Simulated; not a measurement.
Consider the substitution at a C–Si bond: `[SiH3]C1=CC1` + NH₃ → `NC1=CC1` + SiH₄.

Calculated with an electronic-structure code (gas phase, PBE0-D4/def2-TZVP geometries, no zero-point term in ΔE). CBS: MP2 limit from def2 TZ/QZ plus the TZ coupled-cluster correction, frozen cores. This one scheme is used for every species. Each species was taken in one conformer, which may not be the lowest.

```json
{"species": "`[SiH3]C1=CC1`", "MP2/def2-TZVPP energy (Eh)": "-406.59527"}
{"species": "NH₃", "MP2/def2-TZVPP energy (Eh)": "-56.45581"}
{"species": "`NC1=CC1`", "MP2/def2-TZVPP energy (Eh)": "-171.62573"}
{"species": "SiH₄", "MP2/def2-TZVPP energy (Eh)": "-291.40196"}
```

(1) Work out ΔE.

Largest T1 diagnostic among the species: 0.011.

Answers

(1) ΔE = (-171.62573) + (-291.40196) − (-406.59527) − (-56.45581) = 0.02339 Eh = +0.64 eV. CCSD(T)/CBS gives +0.66 eV.

In def2-TZVPP, CCSD(T) changes the Hartree–Fock value by +0.09 eV (the triples alone add +0.01 eV) and MP2 changes it by +0.11 eV. Leaving LDA and LC-ωPBE aside and taking each functional with its dispersion term where it has one, the values, not all of them listed here, spread over 0.11 eV, from PBE-D4 to ωB97M-V. LDA lies −0.14 eV from PBE without D4. At CCSD(T), def2-SVP lies −0.27 eV from the extrapolated value and def2-TZVPP −0.04 eV.

Wall-clock times of runs on species here (4 to 10 atoms): PBE0-D4/def2-TZVPP single point (4 runs), 0.45 to 3.5 s each; PBE0-D4/def2-TZVP vibrational analysis (4 runs), 7.5 s to 2.7 min each. They ran on 2 threads of various AMD EPYC and Arm Neoverse processors (where recorded). Some hosts were shared, and the program was a development build.
